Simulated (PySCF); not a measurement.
## Gas-phase XPS of Al(OMe2)F3, computed

Al(OMe2)F3, C2H6AlF3O.
Structure used (PBE0-D3(BJ)/def2-SVP), in Å, numbered top down from 1:
```
atom  x, y, z in Å
Al1    0.2376   -0.3556   -1.7387
O2    -0.0003   -0.0014    0.1207
C3    -1.1612   -0.4380    0.8197
C4     0.9353    0.7780    0.8589
H5    -1.6913   -1.1186    0.1432
H6    -1.7909    0.4249    1.0843
H7    -0.8563   -0.9811    1.7269
H8     0.4927    1.7507    1.1224
H9     1.2241    0.2316    1.7692
H10    1.8093    0.9064    0.2098
F11    1.9065   -0.3571   -1.7659
F12   -0.4935    0.9172   -2.5224
F13   -0.5813   -1.8093   -1.8059
```

Method: delta-SCF UKS SCAN, pcX-2 on the ionised atom, pcseg-1 elsewhere, spin-free X2C in PySCF 2.14.0. Vertical ΔSCF values, vacuum level as zero.

Problem. What binding energy does each computed site have?

Solution. 
```csv
atom(s),environment,level,binding energy (eV),count
C3/C4,carbon bonded to O and 3 H,C 1s,293.80,2
O2,oxygen bonded to Al and 2 C,O 1s,541.25,1
F11/F12/F13,fluorine bonded to Al,F 1s,691.45,3
Al1,aluminium bonded to 3 F and O,Al 1s,1568.28,1
```

Problem. What is the longest wavelength that can ionise Al 1s of Al1 vertically?

Solution. λ = hc/E = 12398.42 eV Å / 1568.28 eV = 7.906 Å.

One atom of each set of topologically equivalent atoms was ionised and stands for the set; in this conformer not all members are related by symmetry, and their own values weren't computed. Isolated species at its PBE0-D3(BJ)/def2-SVP geometry, gas phase.

The PySCF run behind this (13 atoms in its input) took 63 s (wall time) on one thread of Intel Xeon at 2.7 GHz, with a peak memory of 0.55 GiB. The host was shared with other jobs, which can slow a run.
